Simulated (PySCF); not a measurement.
**Two-component Hartree-Fock for No⁺ (nobelium, charge +1)**

Start: [Rn] 5f14 7s1; 7s1/2 filled at m_j = +1/2. Calculated with PySCF 2.14 in dyall-v2z: generalised Hartree-Fock with the X2C-1e Hamiltonian and a Gaussian nucleus; one run each with spin-orbit coupling (SO) switched off, then screened by Boettger's factors.

```json
{"spinor shell": "1s1/2", "electrons": "2", "ε, spin-free (eV)": "-150267.9", "ε, screened SO (eV)": "-150109.5", "weight of nominal j (screened SO)": "1.000", "rms radius, screened SO (bohr)": "0.0129"}
{"spinor shell": "2s1/2", "electrons": "2", "ε, spin-free (eV)": "-29471.7", "ε, screened SO (eV)": "-29420.9", "weight of nominal j (screened SO)": "1.000", "rms radius, screened SO (bohr)": "0.0525"}
{"spinor shell": "2p1/2", "electrons": "2", "ε, spin-free (eV)": "-23567.1", "ε, screened SO (eV)": "-28457.7", "weight of nominal j (screened SO)": "1.000", "rms radius, screened SO (bohr)": "0.0435"}
{"spinor shell": "2p3/2", "electrons": "4", "ε, spin-free (eV)": "-23567.1", "ε, screened SO (eV)": "-21982.1", "weight of nominal j (screened SO)": "1.000", "rms radius, screened SO (bohr)": "0.0545"}
{"spinor shell": "3s1/2", "electrons": "2", "ε, spin-free (eV)": "-7778.1", "ε, screened SO (eV)": "-7761.5", "weight of nominal j (screened SO)": "1.000", "rms radius, screened SO (bohr)": "0.135"}
{"spinor shell": "3p1/2", "electrons": "2", "ε, spin-free (eV)": "-6161.8", "ε, screened SO (eV)": "-7319.6", "weight of nominal j (screened SO)": "1.000", "rms radius, screened SO (bohr)": "0.127"}
{"spinor shell": "3p3/2", "electrons": "4", "ε, spin-free (eV)": "-6161.8", "ε, screened SO (eV)": "-5772.8", "weight of nominal j (screened SO)": "1.000", "rms radius, screened SO (bohr)": "0.149"}
{"spinor shell": "3d3/2", "electrons": "4", "ε, spin-free (eV)": "-4928.1", "ε, screened SO (eV)": "-5099.5", "weight of nominal j (screened SO)": "1.000", "rms radius, screened SO (bohr)": "0.128"}
{"spinor shell": "3d5/2", "electrons": "6", "ε, spin-free (eV)": "-4928.1", "ε, screened SO (eV)": "-4804.7", "weight of nominal j (screened SO)": "1.000", "rms radius, screened SO (bohr)": "0.134"}
{"spinor shell": "4s1/2", "electrons": "2", "ε, spin-free (eV)": "-2148.5", "ε, screened SO (eV)": "-2143.1", "weight of nominal j (screened SO)": "1.000", "rms radius, screened SO (bohr)": "0.287"}
{"spinor shell": "4p1/2", "electrons": "2", "ε, spin-free (eV)": "-1616.2", "ε, screened SO (eV)": "-1935.8", "weight of nominal j (screened SO)": "1.000", "rms radius, screened SO (bohr)": "0.285"}
{"spinor shell": "4p3/2", "electrons": "4", "ε, spin-free (eV)": "-1616.2", "ε, screened SO (eV)": "-1507.0", "weight of nominal j (screened SO)": "1.000", "rms radius, screened SO (bohr)": "0.325"}
{"spinor shell": "4d3/2", "electrons": "4", "ε, spin-free (eV)": "-1139.4", "ε, screened SO (eV)": "-1183.9", "weight of nominal j (screened SO)": "1.000", "rms radius, screened SO (bohr)": "0.320"}
{"spinor shell": "4d5/2", "electrons": "6", "ε, spin-free (eV)": "-1139.4", "ε, screened SO (eV)": "-1106.8", "weight of nominal j (screened SO)": "1.000", "rms radius, screened SO (bohr)": "0.332"}
{"spinor shell": "4f5/2", "electrons": "6", "ε, spin-free (eV)": "-669.08", "ε, screened SO (eV)": "-678.87", "weight of nominal j (screened SO)": "1.000", "rms radius, screened SO (bohr)": "0.314"}
{"spinor shell": "4f7/2", "electrons": "8", "ε, spin-free (eV)": "-669.08", "ε, screened SO (eV)": "-657.51", "weight of nominal j (screened SO)": "1.000", "rms radius, screened SO (bohr)": "0.319"}
{"spinor shell": "5s1/2", "electrons": "2", "ε, spin-free (eV)": "-519.09", "ε, screened SO (eV)": "-517.67", "weight of nominal j (screened SO)": "1.000", "rms radius, screened SO (bohr)": "0.582"}
{"spinor shell": "5p1/2", "electrons": "2", "ε, spin-free (eV)": "-345.84", "ε, screened SO (eV)": "-429.20", "weight of nominal j (screened SO)": "1.000", "rms radius, screened SO (bohr)": "0.601"}
{"spinor shell": "5p3/2", "electrons": "4", "ε, spin-free (eV)": "-345.84", "ε, screened SO (eV)": "-317.43", "weight of nominal j (screened SO)": "1.000", "rms radius, screened SO (bohr)": "0.685"}
{"spinor shell": "5d3/2", "electrons": "4", "ε, spin-free (eV)": "-176.83", "ε, screened SO (eV)": "-186.84", "weight of nominal j (screened SO)": "1.000", "rms radius, screened SO (bohr)": "0.753"}
{"spinor shell": "6s1/2", "electrons": "2", "ε, spin-free (eV)": "-82.643", "ε, screened SO (eV)": "-82.602", "weight of nominal j (screened SO)": "1.000", "rms radius, screened SO (bohr)": "1.30"}
{"spinor shell": "6p1/2", "electrons": "2", "ε, spin-free (eV)": "-39.448", "ε, screened SO (eV)": "-53.645", "weight of nominal j (screened SO)": "1.000", "rms radius, screened SO (bohr)": "1.44"}
{"spinor shell": "6p3/2", "electrons": "4", "ε, spin-free (eV)": "-39.448", "ε, screened SO (eV)": "-35.151", "weight of nominal j (screened SO)": "1.000", "rms radius, screened SO (bohr)": "1.75"}
{"spinor shell": "5f5/2", "electrons": "6", "ε, spin-free (eV)": "-20.949", "ε, screened SO (eV)": "-22.263", "weight of nominal j (screened SO)": "1.000", "rms radius, screened SO (bohr)": "1.12"}
{"spinor shell": "5f7/2", "electrons": "8", "ε, spin-free (eV)": "-20.949", "ε, screened SO (eV)": "-19.487", "weight of nominal j (screened SO)": "1.000", "rms radius, screened SO (bohr)": "1.17"}
{"spinor shell": "7s1/2", "electrons": "1", "ε, spin-free (eV)": "-11.879", "ε, screened SO (eV)": "-11.941", "weight of nominal j (screened SO)": "1.000", "rms radius, screened SO (bohr)": "3.82"}
```

Question: Where does 5d5/2 lie, and what is the 5d spin-orbit splitting (screened SO)?

Answer: At -169.43 eV, 17.407 eV above 5d3/2.

```tsv
quantity	spin-free	screened SO
E (hartree)	-36534.77710	-36714.52357
M_J	1/2	1/2
⟨J²⟩	0.751	0.751
⟨L²⟩	0.000	0.737
⟨S²⟩	0.751	1.492
```

Breit and QED terms are absent; they matter most for the inner s and p1/2 levels.

Densities and radii are taken from the X2C orbitals without a picture-change correction, which distorts them close to the nucleus.

Without spin-orbit coupling the j labels of p, d and f shells carry no meaning; the spin-free column gives the mean over the occupied spinors of each nl shell.

Of two timed runs behind this, the shorter took 49 s of wall time and the longer 94 s, on 8 threads of Arm Neoverse V2. The hosts were shared, so the times are rough. Work shared with other runs, such as the integrals, isn't counted.
